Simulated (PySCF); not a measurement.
Cu(THT)(OH), C4H9CuOS (singlet state).
Structure used (PBE0-D3(BJ)/def2-SVP), in Å, numbered top down from 1:
```xyz
16
C4H9CuOS angstrom
Cu     0.7394   -1.2959   -1.8693
S      0.6737   -1.2517    0.3105
C     -1.0977   -0.8393    0.6598
C     -1.1190    0.6069    1.1474
C      0.0390    1.3392    0.4801
C      1.2562    0.4537    0.6731
H     -1.4760   -1.5506    1.4064
H     -1.6582   -0.9758   -0.2743
H     -2.0911    1.0744    0.9290
H     -0.9843    0.6312    2.2413
H     -0.1561    1.4641   -0.5985
H      0.2013    2.3395    0.9107
H      2.0913    0.6799   -0.0026
H      1.6193    0.4746    1.7122
O      0.7397   -1.2065   -3.6477
H      1.1880   -1.9777   -4.0118
```

The closed-shell ground state was solved at several levels (PySCF, density fitting, gas phase, non-relativistic).

| level | basis functions | HOMO (eV) | LUMO (eV) | gap (eV) | dipole (D) |
| --- | --- | --- | --- | --- | --- |
| PBE0/pcSseg-1 (pcSseg-2 on Cu) | 227 | -5.60 | -0.19 | 5.41 | 6.49 |
| B3LYP/pcSseg-1 (pcSseg-2 on Cu) | 227 | -5.34 | -0.39 | 4.95 | 6.37 |
| PBE/pcSseg-1 (pcSseg-2 on Cu) | 227 | -4.13 | -1.10 | 3.03 | 5.82 |

Task: Estimate the row for CAM-B3LYP/def2-SVPD, a basis of 236 functions; the other rows only guide the guess.

Result: HOMO -7.43 eV, LUMO 0.37 eV, gap 7.80 eV, dipole 7.08 D.

Task: Over all these levels, which gives the widest orbital gap and which the narrowest?

Result: CAM-B3LYP/def2-SVPD (range-separated hybrid) has the widest, 7.80 eV, and PBE/pcSseg-1 (pcSseg-2 on Cu) (GGA) the narrowest, 3.03 eV. Functional and basis both differ between the two, so the spread mixes both effects.

Task: In the pcSseg-1 (pcSseg-2 on Cu) basis, how does the gap go with the fixed share of exact exchange?

Result: PBE (0 %) 3.03 eV; B3LYP (20 %) 4.95 eV; PBE0 (25 %) 5.41 eV. Each rise in the share widens the gap here.

Task: How far do the dipole and the HOMO energy spread over the levels?

Result: The dipole runs from 5.82 to 7.08 D (mean 6.44 D) and the HOMO from -7.43 to -4.13 eV.

Wall-clock times with 16 atoms in the input: B3LYP/pcSseg-1 Cu:pcSseg-2 NMR shielding, 75 s; PBE0/pcSseg-1 Cu:pcSseg-2 NMR shielding, 1.7 min; PBE/pcSseg-1 Cu:pcSseg-2 NMR shielding, 1.9 min; TDDFT CAM-B3LYP/def2-SVPD, 3.1 min. They ran on one thread of Arm Neoverse N1. The times give a sense of scale, and aren't a controlled comparison. The hosts were shared with other jobs.
